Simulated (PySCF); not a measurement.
Ga(H)2(iPr), C3H9Ga, SMILES C[CH]([GaH2])C (B3LYP/def2-SVP optimised geometry):

```
13

Ga    -1.453     0.002     0.000
H     -2.256    -1.360    -0.054
H     -2.257     1.366     0.000
C      0.551     0.002     0.000
C      1.157    -1.283     0.584
C      1.157     1.267     0.626
H      0.782     0.020    -1.086
H      2.256    -1.299     0.467
H      0.952    -1.375     1.665
H      0.760    -2.189     0.100
H      0.760     2.189     0.171
H      2.257     1.288     0.509
H      0.953     1.325     1.710
```

Computed with B3LYP/def2-TZVP (PySCF 2.14.0).

**Question.** What are the frontier orbital energies and the dipole moment?

**Answer.** HOMO-2 -9.26 eV, HOMO-1 -8.05 eV, HOMO -6.99 eV, LUMO -1.74 eV, LUMO+1 0.59 eV; dipole moment 0.74 D.

On the same geometry PBE/def2-TZVP (PySCF) gives HOMO-2 -8.07 eV, HOMO-1 -6.98 eV, HOMO -6.02 eV, LUMO -2.27 eV, LUMO+1 0.09 eV; dipole moment 0.78 D.

Meta-Löwdin charges at B3LYP/def2-TZVP: Ga1 0.34, H2 -0.09, H3 -0.09, C4 -0.25, C5 -0.31, C6 -0.31, H7 0.10, H8 0.10, H9 0.10, H10 0.10, H11 0.10, H12 0.10, H13 0.10.
